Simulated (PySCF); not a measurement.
## Substituent effects on chemical shifts

Parent skeleton `[GaH3-:1][O+:2]1[CH2:3][CH2:4][CH2:5][CH2:6]1`; one hydrogen on atom 4 is replaced by X. Hydrogens on one atom are averaged.

One computed conformer, fast rotation and ring inversion assumed for equivalent nuclei, no solvent, no relativistic terms. σ from GIAO-PBE0/pcSseg-1; PBE0-D3(BJ)/def2-SVP geometry; PySCF 2.14.

Chemical shifts δ = σref − σ; $^{71}$Ga (σref 1710.18) against GaH4-; H2O for $^{17}$O (σref 334.56); TMS for $^{13}$C (σref 184.41) and $^{1}$H (σref 31.27), all at this level.

Parent (X = H): Ga1 262.3, O2 35.8, C3 72.9, C4 28.6, C5 28.6, C6 72.9, H(Ga1) 4.61, H(C3) 3.81, H(C4) 1.81 ppm. Effects are Δδ = δ(X) − δ(H), positive for deshielding.

Problem. Give Δδ (ppm) for X = CH2F, COO-, BF2, CH3.

Solution. 
```tsv
X	SMILES	Ga1	O2	C3	C4	C5	C6	H(Ga1)	H(C3)	H(C4)
CH2F	FC[C@H]1CC[O+]([GaH3-])C1	-0.6	-3.3	-1.1	+14.2	+0.6	+0.3	+0.01	+0.02	+0.14
COO-	O=C([O-])[C@H]1CC[O+]([GaH3-])C1	-38.3	+0.1	+7.8	+20.3	+3.2	+1.4	-0.34	+0.63	+0.22
BF2	FB(F)[C@@H]1CC[O+]([GaH3-])C1	-27.3	+29.8	+4.3	-1.1	-3.3	+1.9	-0.18	+0.12	-0.52
CH3	C[C@@H]1CC[O+]([GaH3-])C1	+28.2	+21.1	+7.3	+6.0	+5.3	+0.2	+0.12	-0.15	+0.25
```

Problem. Which position responds most, and to which substituents?

Solution. Ga1: from -38.3 ppm with COO- to +28.2 ppm with CH3.

Experimental scales use liquid or dissolved standards, which lie at an offset from isolated H2O (liquid H2O: subtract about 36 ppm).

Time and hardware: 5 timed runs behind this (PBE0/pcSseg-1 NMR shielding; inputs of 17 to 20 atoms) needed 42 s to 1.8 min of wall time each (median 53 s), on one thread of various Arm Neoverse and Intel Xeon processors. The hosts were shared with other jobs, which can slow a run.
